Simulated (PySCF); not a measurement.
Ga(H)(Cl)2(SH2) (Cl2GaH3S), SMILES S.[Cl][GaH][Cl] (of its parts, which are bonded in the computed structure), neutral, multiplicity 1.

Geometry optimised at r2SCAN-D4/def2-SVP. The structure was generated by enumeration; whether it is a known compound was not checked.

These are B3LYP/def2-TZVP in PySCF values and carry that method's errors.

Isolated molecule, no solvent.

```json
{
 "total_energy": "-3245.50886 hartree",
 "point_group": "Cs",
 "highest_occupied_level": "-8.27 eV",
 "lowest_empty_level": "-1.15 eV",
 "orbital_gap": "7.12 eV",
 "dipole_moment": "3.74 D",
 "quadrupole, principal values (traceless, Buckingham form, about the centre of nuclear charge)": "-6.80, -2.61, 9.41 D·Å",
 "mean_static_polarisability": "72.7 bohr³ (10.77 Å³)",
 "polarisability_principal_values": "65.4, 75.0, 77.7 bohr³"
}
```
